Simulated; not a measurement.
Values are calculated unless marked as measured or tabulated.
Task: Fm XXII, configuration [Xe] 4f14 5d10 6s1. Code: a radial shooting solver on a logarithmic mesh with Libxc functionals. Model: scalar-relativistic Kohn-Sham, B86b exchange with PBE correlation, spin-polarised, spherical densities, finite nucleus; open shells are filled with parallel spins first (spin-orbit coupling, left out, can overturn this in heavy ions); Fermi nuclear charge, rms radius 5.89 fm (estimated from 0.836 A^(1/3) + 0.57 fm). Some entries of the table are withheld. Estimate them.

| orbital | occ. | eigenvalue (hartree) | <1/r> (bohr^-1) |
|---|---|---|---|
| 1s up | 1 | -5257.218 | 143.7 |
| 1s down | 1 | -5257.212 | 143.7 |
| 2s up | 1 | -1030.368 | 33.95 |
| 2s down | 1 | -1030.364 | 33.95 |
| 2p up | 3 | -831.8118 | 26.91 |
| 2p down | 3 | -831.8086 | 26.91 |
| 3s up | 1 | -280.2433 | 12.40 |
| 3s down | 1 | -280.2398 | 12.40 |
| 3p up | 3 | -226.1442 | 10.46 |
| 3p down | 3 | -226.1408 | 10.46 |
| 3d up | 5 | -185.0953 | 9.595 |
| 3d down | 5 | -185.0920 | 9.595 |
| 4s up | 1 | -87.59418 | 5.449 |
| 4s down | 1 | -87.58901 | 5.449 |
| 4p up | 3 | -69.93088 | 4.681 |
| 4p down | 3 | -69.92513 | 4.681 |
| 4d up | 5 | -54.26503 | 4.226 |
| 4d down | 5 | -54.25867 | 4.226 |
| 4f up | 7 | -38.48824 | 3.894 |
| 4f down | 7 | -38.48198 | 3.894 |
| 5s up | 1 | -33.04356 | 2.573 |
| 5s down | 1 | -33.03079 | 2.574 |
| 5p up | 3 | -27.14049 | 2.223 |
| 5p down | 3 | -27.12348 | 2.225 |
| 5d up | 5 | (1) | 1.945 |
| 5d down | 5 | (2) | 1.948 |
| 6s up | 1 | -16.49781 | 1.371 |
| 6s down | 0 | -16.42688 | 1.372 |

Result: 
(1) 5d up eigenvalue (hartree): -21.42992
(2) 5d down eigenvalue (hartree): -21.40401

Run time: the calculation behind this needed 0.27 s of wall time on one thread (processor not recorded).
